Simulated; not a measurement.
`C=[C]([SiH3])[InH][Cl]` + H₂O → `[OH][InH][Cl]` + `C=C[SiH3]` at 500 K and 1 bar (formal hydrolysis of the In–C bond).

Calculated with an electronic-structure code (gas phase, PBE0-D4/def2-TZVP geometries, no zero-point term in ΔE). CCSD(T)/CBS adds triple-zeta CCSD(T) − MP2 to the extrapolated MP2 energy (def2 sets, frozen cores). This one scheme is used for every species. def2 core potentials past Kr. For In outer-core shells are correlated without core-valence functions, which leaves a few kJ/mol of doubt a bond. One conformer a species, not always the lowest.

```json
{"species": "`C=[C]([SiH3])[InH][Cl]`", "CCSD(T)/CBS energy (Eh)": "-1018.39870", "H − E (kJ/mol)": "223.4", "S (J/(mol·K))": "474.7"}
{"species": "H₂O", "CCSD(T)/CBS energy (Eh)": "-76.37941", "H − E (kJ/mol)": "73.2", "S (J/(mol·K))": "206.3"}
{"species": "`[OH][InH][Cl]`", "CCSD(T)/CBS energy (Eh)": "-726.02900", "H − E (kJ/mol)": "85.2", "S (J/(mol·K))": "354.8"}
{"species": "`C=C[SiH3]`", "CCSD(T)/CBS energy (Eh)": "-368.76077", "H − E (kJ/mol)": "209.7", "S (J/(mol·K))": "334.4"}
```

H − E and S are ideal-gas, rigid-rotor, harmonic terms from PBE0-D4/def2-TZVP, for one conformer and one mirror image of each species. 1 Eh = 2625.50 kJ/mol, R = 8.31446 J/(mol·K).

Question: By hand: ΔE, ΔH, ΔS and ΔG.

Answer: ΔE = (-726.02900) + (-368.76077) − (-1018.39870) − (-76.37941) = -0.01166 Eh = -30.6 kJ/mol. Δ(H − E) = 85.2 + 209.7 − 223.4 − 73.2 = -1.7, so ΔH = -32.3 kJ/mol. ΔS = 354.8 + 334.4 − 474.7 − 206.3 = 8.2 J/(mol·K). ΔG = -32.3 − 500 × (8.2)/1000 = -36.4 kJ/mol.

Question: By hand: the equilibrium constant, and the temperature at which ΔG would vanish if ΔH and ΔS stayed fixed.

Answer: log₁₀ K = −ΔG/(RT ln 10) = 3.8. ΔH and −TΔS have one sign here, so there is no such temperature.

The number of gas molecules stays the same, so ΔS is small and ΔH decides. A doubt of 5 kJ/mol in ΔE shifts log₁₀ K by 0.5 here. Other conformers and mirror images would add mixing entropy, several J/(mol·K) or more a flexible species. Modes under 60 cm⁻¹, often nearly free rotors, make the harmonic entropy too high. These are equilibria of isolated gas molecules and say nothing of rates. Largest T1 diagnostic: 0.015 (customary marks: 0.02 for closed shells, 0.045 for open ones).

ΔS is within the doubt of such terms, so its sign, and with it that verdict, could turn.

Wall times of runs on species here (3 to 11 atoms): PBE0-D4/def2-TZVP relaxation (4 runs), 0.8 to 26 s each; PBE0-D4/def2-TZVP vibrational analysis (4 runs), 0.8 to 90 s each. They ran on 2 to 4 threads of AMD EPYC 9R45 (where recorded). Some hosts were shared, so the times are rough. The program was a development build.
